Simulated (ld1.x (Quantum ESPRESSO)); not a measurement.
Transferability test, PAW potential for nobelium

* Element: No
* Generator: ld1.x (Quantum ESPRESSO) 7.5
* Type: PAW
* Functional: PBE
* Relativity: scalar-relativistic
* Frozen core: [Xe] 4f14 5d10
* Valence charge: 24
* Reference configuration: 5f14 6s2 6p6 6d0 7s1.75 7p0.25
* Partial waves: 6s (bound): rcut 1.55, rcutus 1.70 bohr; 7s (bound): rcut 1.55, rcutus 1.70 bohr; 6p (bound): rcut 2.25, rcutus 2.40 bohr; 7p (bound): rcut 2.25, rcutus 2.40 bohr; 6d (bound, empty): rcut 2.45, rcutus 2.65 bohr; 6d channel at 0.65 Ry: rcut 2.45, rcutus 2.65 bohr; 5f (bound): rcut 1.50, rcutus 1.65 bohr; 5f channel at 4.15 Ry: rcut 1.50, rcutus 1.65 bohr
* Local potential: all-electron potential smoothed inside 1.40 bohr (lloc = -1)
* Core correction: Bessel-smoothed model core, default radius (core density twice the valence density)
* Augmentation charge: GAUSS, radius 1.50 bohr

Energies are relative to the spin-unpolarised reference configuration 5f14 6s2 6p6 6d0 7s1.75 7p0.25; without spin polarisation the order of configurations can differ from experiment.

Its overlap operator is not positive definite in a basis up to 400 Ry (lowest eigenvalue p -0.19), so the file is unfit for use: the generalised eigenproblem breaks down once the basis is large enough, and its test numbers describe a broken file.

| valence configuration | charge | ΔE all-electron (eV) | error AE − PS (meV) |
| --- | --- | --- | --- |
| 5f14 6s2 6p6 6d0 7s2 7p0 | 0 | -0.844 | +0.7 |
| 5f14 6s2 6p6 6d0 7s1 7p0 | +1 | 6.040 | -4.7 |
| 5f14 6s2 6p6 6d0 7s0 7p0 | +2 | 18.981 | -13 |
| 5f14 6s2 6p6 6d0 7s1.5 7p0 | +0.5 | 1.890 | -1.5 |
| 5f14 6s2 6p6 6d0 7s0 7p2 | 0 | 6.601 | +1.5 |
| 5f14 6s2 6p6 6d1 7s1 7p0 | 0 | 3.022 | -4.5 |
| 5f14 6s2 6p5 6d0 7s2 7p0 | +1 | 30.025 | -51 |

Levels in the configuration 5f14 6s2 6p6 6d0 7s0 7p2:

```csv
level,all-electron (eV),pseudo (eV)
5f,-9.688,-9.619
6s,-67.993,-67.948
6p,-29.533,-29.503
7p,-2.300,-2.299
```

Note: ghost state, extra bound levels that the all-electron valence spectrum of the same l lacks: s at -20.6 eV (p not tested). A true bound ghost makes a file unfit for plane-wave use.

The run behind this took 5 s on one thread (processor not recorded).
